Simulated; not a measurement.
The numbers below are computed, except where a source is named.
The thorium ion Th5+, configuration [Hg] 6p5.

Level of theory: Dirac Kohn-Sham, relativistic LDA (MacDonald-Vosko exchange, VWN5 correlation), spin-unpolarised, spherical densities, finite nucleus; open shells fill j = l - 1/2 first; Fermi nuclear charge, rms radius 5.7848 fm (a radial shooting solver on a logarithmic mesh with Libxc functionals).

Energy parts (hartree):
part                       energy
total                 -26442.0069
kinetic                31826.0915
electron-nucleus      -67646.6550
Hartree                 9759.9419
exchange-correlation    -381.3853

Orbitals (lengths in bohr, moments of r in powers of bohr; <r^-3> diverges for s and p1/2; r(max) is where P^2 peaks):
orbital  occ.  eigenvalue (hartree)      <r>  <r^-3>    r(max)       <r^4>  small-component weight
1s1/2       2             -4000.723  0.01418       -  0.008504   2.246e-07                1.20e-01
2s1/2       2             -743.3278  0.05875       -   0.05046  0.00003078                2.82e-02
2p1/2       2             -717.3092  0.04769       -   0.03620  0.00001768                2.83e-02
2p3/2       4             -593.1045  0.05758   32280   0.04484  0.00003206                2.42e-02
3s1/2       2             -187.7248   0.1527       -    0.1421    0.001094                9.65e-03
3p1/2       2             -175.7129   0.1436       -    0.1317   0.0009292                9.61e-03
3p3/2       4             -147.2297   0.1614    7934    0.1489    0.001435                8.40e-03
3d3/2       4             -127.7577   0.1393    1413    0.1145   0.0009115                8.30e-03
3d5/2       6             -121.8724   0.1446    1103    0.1192    0.001034                7.99e-03
4s1/2       2             -48.47454   0.3328       -    0.3166     0.02250                3.47e-03
4p1/2       2             -43.06234   0.3313       -    0.3125     0.02299                3.38e-03
4p3/2       4             -35.70571   0.3673    2067    0.3463     0.03433                2.90e-03
4d3/2       4             -26.94594   0.3648   343.5    0.3342     0.03649                2.70e-03
4d5/2       6             -25.57639   0.3758   261.0    0.3441     0.04084                2.58e-03
4f5/2       6             -14.02939   0.3676   63.46    0.2938     0.04564                2.25e-03
4f7/2       8             -13.67851   0.3731   59.56    0.2982     0.04824                2.20e-03
5s1/2       2             -12.04088   0.6993       -    0.6622      0.4204                1.09e-03
5p1/2       2              -9.96551   0.7293       -    0.6827      0.5107                1.00e-03
5p3/2       4              -8.26300   0.8080   476.7    0.7545      0.7685                8.45e-04
5d3/2       4              -5.20330   0.9109   64.57    0.8214       1.337                6.62e-04
5d5/2       6              -4.95010   0.9388   48.47    0.8454       1.508                6.28e-04
6s1/2       2              -3.33705    1.503       -     1.403       8.814                2.84e-04
6p1/2       2              -2.70702    1.647       -     1.521       12.91                2.38e-04
6p3/2       3              -2.37874    1.819   92.04     1.686       19.04                1.99e-04
5f5/2       0              -1.81887    1.386   5.550     1.113       8.973                2.96e-04
5f7/2       0              -1.78966    1.409   5.151     1.131       9.538                2.87e-04
7s1/2       0              -1.38859    2.962       -     2.874       127.4                9.28e-05

The highest occupied level is 6p3/2 at -64.729 eV. Summed over all electrons, <r^2> = 42.56 bohr^2, which gives a Langevin (diamagnetic) susceptibility term of -33.7 x 10^-6 cm^3/mol. For comparison, the ionisation energy in NIST's Atomic Spectra Database is 69 eV (theoretical). In exact Kohn-Sham theory the highest level is minus the ionisation energy, but local and semilocal functionals leave it too shallow, through self-interaction and a potential that decays too fast; potentials with the right tail come closer. The density falls to 0.001 e/bohr^3 at r = 3.35 bohr.

Beside tabulated values, note that spin-unpolarised runs miss the spin-polarisation part of the exchange energy of open shells.

Timing: the calculation behind this took 0.19 s of wall time on one thread (processor not recorded).
